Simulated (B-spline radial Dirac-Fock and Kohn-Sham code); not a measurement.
Magnetic form factor of the 3d shell of Mt⁸³⁺

System: meitnerium as Mt⁸³⁺, configuration [Ar] 3d8 (predicted ground configuration).

Level of theory: Dirac-Fock densities; an atomic code on a B-spline grid. ⟨j_K⟩ is the integral of the 3d radial density with the spherical Bessel function j_K(4πsr), s = sin θ/λ.

| s (Å⁻¹) | ⟨j0⟩ | ⟨j2⟩ | ⟨j4⟩ |
| --- | --- | --- | --- |
| 0 | 1.0000 | 0.0000 | 0.0000 |
| 0.04 | 0.9998 | 0.0001 | 0.0000 |
| 0.05 | 0.9998 | 0.0001 | 0.0000 |
| 0.07 | 0.9995 | 0.0002 | 0.0000 |
| 0.09 | 0.9992 | 0.0003 | 0.0000 |
| 0.11 | 0.9988 | 0.0005 | 0.0000 |
| 0.13 | 0.9983 | 0.0007 | 0.0000 |
| 0.17 | 0.9972 | 0.0011 | 0.0000 |
| 0.21 | 0.9957 | 0.0017 | 0.0000 |
| 0.26 | 0.9934 | 0.0026 | 0.0000 |
| 0.33 | 0.9894 | 0.0042 | 0.0000 |
| 0.41 | 0.9837 | 0.0065 | 0.0000 |
| 0.51 | 0.9749 | 0.0100 | 0.0000 |
| 0.64 | 0.9607 | 0.0156 | 0.0001 |
| 0.8 | 0.9393 | 0.0239 | 0.0002 |
| 0.99 | 0.9086 | 0.0358 | 0.0006 |
| 1.24 | 0.8604 | 0.0540 | 0.0013 |
| 1.55 | 0.7906 | 0.0795 | 0.0030 |

Radial moments of the shell: ⟨r²⟩ = 0.01328, ⟨r⁴⟩ = 0.0002971, ⟨r⁶⟩ = 1.005e-05 in powers of bohr.

Values without a named source are computed, but for edge energies of neutral atoms, which are taken from tables.
